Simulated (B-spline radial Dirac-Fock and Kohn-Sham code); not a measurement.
Pa: input and output of one calculation

ΔSCF core binding energies without Breit or QED terms, calculated with a radial B-spline solver. Keys: rel is the Hamiltonian (dirac, or spin-free x2c and nr, where L3 and M5 stand for the whole 2p and 3d shells), method is hf or an exchange,correlation pair (spin-unpolarised, also for the hole states), nuc the nuclear model, radius_factor scales its radius, rmax is the box in bohr, h the logarithmic mesh step, order the B-spline order, points the quadrature points per cell, c_factor scales the speed of light, and damp, ndamp, maxit and tol steer the iteration. The run stops when the commutator error falls below 10·tol·max(1, Z/10), or the numerical noise floor, and the energy has settled to about 1e-8 Ha; the virial ratio is −V/T.

Input (task.json):

```json
{"items": [{"Z": 91, "q": 0, "cfg": [[1, 0, 2], [2, 0, 2], [2, 1, 6], [3, 0, 2], [3, 1, 6], [3, 2, 10], [4, 0, 2], [4, 1, 6], [4, 2, 10], [4, 3, 14], [5, 0, 2], [5, 1, 6], [5, 2, 10], [5, 3, 2], [6, 0, 2], [6, 1, 6], [6, 2, 1], [7, 0, 2]], "A": 231, "rrms": 5.6995, "do": "settings", "holes": ["K", "L3", "M5"],
  "settings": [{"rel": "dirac", "method": "hf", "nuc": "sphere", "radius_factor": 1.0, "rmax": 45.0, "h": 0.3, "order": 8, "points": 10, "c_factor": 1.0, "maxit": 60, "damp": 0.5, "ndamp": 3, "tol": 1e-08}]}]}
```

Command: `python xray2_run.py task.json out`

Ground-state iterations:

```
iter   energy (Ha)        error
   1   -27270.25533437  3.46e+00
   2   -27273.17889666  1.93e-01
   3   -27274.07072105  6.68e-02
   4   -27274.17882252  2.80e-02
   5   -27274.19652593  9.05e-03
   6   -27274.19924806  3.27e-03
   7   -27274.19958770  1.04e-03
   8   -27274.19965291  6.84e-04
   9   -27274.19968082  1.35e-04
  10   -27274.19968152  2.23e-05
  11   -27274.19968156  3.68e-06
  12   -27274.19968156  6.59e-07
```

The ground state converged in 12 iterations, with total energy -27274.19968 Ha, virial ratio 1.82282 and highest orbital energy -4.96 eV. ΔSCF binding energies: K (1s) 113306.2 eV, L3 (2p3/2) 16791.3 eV, M5 (3d5/2) 3453.2 eV.
